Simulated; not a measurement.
CF₃, charge -1, singlet, at a GFN2-xTB geometry (a gas-phase anion, which may not be bound at this level).

Input for the program:
Input:
```yaml
crystal:
  periodic: [false, false, false]
  atoms:
    - {symbol: C, position_ang: [0.01018319, -0.00657116, 0.53245374]}
    - {symbol: F, position_ang: [-0.01807559, 1.27792011, -0.10226750]}
    - {symbol: F, position_ang: [1.11097537, -0.62281319, -0.14731810]}
    - {symbol: F, position_ang: [-1.09968858, -0.65072614, -0.10538356]}
basis:
  gaussian:
    orbitals: 6-31G
hamiltonian:
  xc: {name: SVWN5}
total_charge: -1
```

### Question
What is the computed number of basis functions (SVWN5/6-31G)?

### Answer
36

### Question
Give the total energy at the level SVWN5/6-31G.

### Answer
-335.2728 Eh

A gas-phase anion may not be bound at this level; its values then depend on the basis.
